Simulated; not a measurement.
Reactions of `C=[CH][Sn]([Cl])([Cl])[Cl]`.

Program: an electronic-structure code. Geometries: PBE0-D4/def2-TZVP. ΔE: electronic, gas phase. CCSD(T)/CBS is the MP2 limit (def2-TZVPP, def2-QZVPP) plus CCSD(T) − MP2 in def2-TZVPP, frozen cores. This one scheme is used for every species, atoms too. For atomizations the MP2-based limit and the directly extrapolated one differ by several kJ/mol either way, and by 10 to 25 for some Ge, Se and Sn compounds, so smaller differences from it don't rank the levels. Open shells (•) are unrestricted, without spin–orbit coupling. Spin–orbit coupling would lower the free atoms: a little for C, Cl; strongly for Sn. def2 core potentials past Kr. For Br, I, Sn outer-core shells are correlated without core-valence functions, so the limit isn't a true one: a few kJ/mol of doubt a bond, and 10 to 20 or more in all where bonds break to atoms. Scalar relativity is left out up to krypton. One conformer a species, not always the lowest.

| reaction | HF/CBS(def2) (kJ/mol) |
| --- | --- |
| `C=[CH][Sn]([Cl])([Cl])[Cl]` + HBr → `[Cl][Sn]([Cl])([Cl])[Br]` + ethylene | -110 |
| `C=[CH][Sn]([Cl])([Cl])[Cl]` + H₂ → `[Cl][SnH]([Cl])[Cl]` + ethylene | -51 |
| `C=[CH][Sn]([Cl])([Cl])[Cl]` + `C=CCN[SiH3]` → `C=CCN([SiH3])C=C` + `[Cl][SnH]([Cl])[Cl]` | 32 |
| `C=[CH][Sn]([Cl])([Cl])[Cl]` + HCl → tin tetrachloride + ethylene | -96 |
| `C=[CH][Sn]([Cl])([Cl])[Cl]` + H₂ → `C=[CH][SnH]([Cl])[Cl]` + HCl | 60 |
| `C=[CH][Sn]([Cl])([Cl])[Cl]` + `NC=O` → `C=CC(N)=O` + `[Cl][SnH]([Cl])[Cl]` | -5 |
| `C=[CH][Sn]([Cl])([Cl])[Cl]` + HI → `[Cl][Sn]([Cl])([Cl])[I]` + ethylene | -115 |
| `C=[CH][Sn]([Cl])([Cl])[Cl]` → 2 C• + 3 Cl• + 3 H• + Sn• | 2300 |
| `C=[CH][Sn]([Cl])([Cl])[Cl]` → `[Cl][Sn][Cl]` + `C=CCl` | 93 |
| `C=[CH][Sn]([Cl])([Cl])[Cl]` + H–F → `[F][Sn]([Cl])([Cl])[Cl]` + ethylene | -66 |

Give the CCSD(T)/CBS values in the same order. (Best estimate.)

Computed: -92, -15, 31, -74, 72, 9, -106, 3171, 105, -35 kJ/mol.

Largest T1 diagnostic: 0.016, for `NC=O`.

Wall times of runs on species here (2 to 18 atoms): PBE0-D4/def2-TZVPP single point (19 runs), 0.05 to 7.5 s each on 2 to 4 threads, plus one NVIDIA H100 GPU for one of the runs; CCSD(T)/def2-TZVPP single point (19 runs), 0.1 s to 8 min each on 2 to 4 threads, plus one NVIDIA H100 GPU for one of the runs. They ran on various AMD EPYC, Arm Neoverse and Intel Xeon processors (where recorded). Some hosts and some GPUs were shared, and the program was a development build.
